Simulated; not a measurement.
Results of a calculation; reference values are marked as such.
Correlation energies from several functionals, in hartree. Species: Zr4+ [Kr]; Ac2+ [Rn] 7s1. Code: a radial shooting solver on a logarithmic mesh with Libxc functionals. Model: non-relativistic Kohn-Sham, PBE, spin-polarised, spherical densities, point nucleus. Every spin shell is full or empty, so the densities are truly spherical. Functionals are evaluated on that one density, not self-consistently.

| functional | Zr4+ | Ac2+ |
|---|---|---|
| PW92 | -3.4742 | -9.2125 |
| VWN5 | -3.4898 | -9.2489 |
| PZ | -3.4725 | -9.2236 |
| Wigner | -1.9385 | -4.6895 |
| Chachiyo | -3.4277 | -9.1163 |
| PBE | -1.8551 | -5.4383 |
| PBEsol | -2.1174 | -6.0819 |
| LYP | -1.8258 | -4.7573 |
| P86 | -2.1141 | -6.1158 |
| OP (B88) | -1.7764 | -4.6687 |
| TPSS | -1.8585 | -5.4339 |
| revTPSS | -1.8825 | -5.4777 |
| SCAN | -1.8430 | -5.4759 |
| r2SCAN | -1.8595 | -5.4966 |
| Tao-Mo | -1.7780 | -5.3214 |

Time and hardware: of two timed runs behind this, the shorter needed 0.26 s of wall time and the longer 0.45 s, on one thread (processor not recorded).
